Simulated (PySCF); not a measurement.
# Ionisation energy of Md⁹³⁺ by level of theory

Md⁹³⁺ [He] 2s2 2p4 (3P) → Md⁹⁴⁺ [He] 2s2 2p3 (4S), as a difference of total energies. All numbers are calculated (PySCF 2.14, scalar relativity by spin-free X2C-1e, in an even-tempered Gaussian basis (18 s from 86 bohr⁻², ratio 2.2; 14 p from 110 bohr⁻², ratio 2.2; 5 d from 420 bohr⁻², ratio 2.4; 5 f from 630 bohr⁻², ratio 2.4; 4 g from 950 bohr⁻², ratio 2.4)). Correlated levels: nothing frozen; virtual orbitals above 40 to 60 times the deepest correlated orbital energy dropped. The calculations carry no spin-orbit coupling.

```tsv
method	ionisation energy (eV)
UHF	33752.4
LDA	33737.9
PBE	33757.1
PBE0	33756.3
r2SCAN	33762.2
revPBE	33756.7
M06	33752.6
MP2 (all electrons)	33754.4
SCS-MP2 (all electrons)	33754.6
```

Spin-orbit coupling is strong in these open shells (close to jj coupling). The scalar numbers leave it out and a first-order estimate fails, so it can dominate the gap to the real levels.

For this ion Breit and QED terms and the two-electron picture change, all absent here, outweigh the differences among the correlated methods.

For comparison: 32000 ± 400 eV (theoretical estimate listed by NIST; NIST Atomic Spectra Database, ionization energies).
